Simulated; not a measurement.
All-electron atom: the uranium ion U13+ in [Xe] 4f14 5d10 6s1 (the NIST ground configuration). Calculated with a radial shooting solver on a logarithmic mesh with Libxc functionals: scalar-relativistic Kohn-Sham, exchange-only LDA, spin-polarised, spherical densities, finite nucleus; open shells are filled with parallel spins first (spin-orbit coupling, left out, can overturn this in heavy ions); Fermi nuclear charge, rms radius 5.8571 fm.

Unscreened Slater integrals over Kohn-Sham orbitals (hartree). They are taken over the spin-up orbitals. Empty in this configuration: 6p.

integral,value
"F0(6s,6s)",0.69576
"F0(6s,5d)",0.80097
"G2(6s,5d)",0.14556
"F0(6s,5p)",0.82445
"G1(6s,5p)",0.083264
"F0(6s,5s)",0.84120
"G0(6s,5s)",0.051524
"F0(6s,6p)",0.65324
"G1(6s,6p)",0.42197
"F0(5d,5d)",1.0567
"F2(5d,5d)",0.56357
"F4(5d,5d)",0.38598
"F0(5d,5p)",1.1242
"F2(5d,5p)",0.59170
"G1(5d,5p)",0.73956
"G3(5d,5p)",0.46814
"F0(5d,5s)",1.1711
"G2(5d,5s)",0.52168
"F0(5d,6p)",0.73271
"F2(5d,6p)",0.28254
"G1(5d,6p)",0.086215
"G3(5d,6p)",0.086085
"F0(5p,5p)",1.2113
"F2(5p,5p)",0.65443
"F0(5p,5s)",1.2748
"G1(5p,5s)",0.84608
"F0(5p,6p)",0.75168
"F2(5p,6p)",0.25521
"G0(5p,6p)",0.048247
"G2(5p,6p)",0.067627
"F0(5s,5s)",1.3543
"F0(5s,6p)",0.76567
"G1(5s,6p)",0.078210
"F0(6p,6p)",0.62049
"F2(6p,6p)",0.34143

Cost: the run behind this took 11 s on one thread (processor not recorded).
